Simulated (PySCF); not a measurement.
Vertical ionisation from total energies

System: trimethyl(vinyl)silane, CH₂=CH–Si(CH₃)₃ (C₅H₁₂Si), singlet, at a GFN2-xTB geometry. Level: B3LYP/STO-3G (PySCF). Sums are taken with unrounded values, so a last digit can differ.

Total energies at one geometry, open shells unrestricted:

| state | E (Eh) |
|---|---|
| charge +0, multiplicity 1 | -481.57171 |
| charge +1, multiplicity 2 | -481.27408 |
| charge +0, multiplicity 3 | -481.38513 |

The neutral's highest filled level lies at -5.45 eV.

Q: Work out the vertical ionisation energy, the singlet-triplet gap and compare with the orbital energy.

A: IP = E(+1) - E(0) = 0.29762 Eh × 27.2114 eV/Eh = 8.10 eV. The triplet lies 0.18658 Eh = 5.08 eV above the singlet. The orbital estimate -ε(HOMO) = 5.45 eV lies 2.65 eV below this method's own energy difference; for the exact functional the two agree, and approximate functionals with little or no exact exchange put the level too high. All are values of this method in this basis, for the states on which the SCF converged; none is measured.
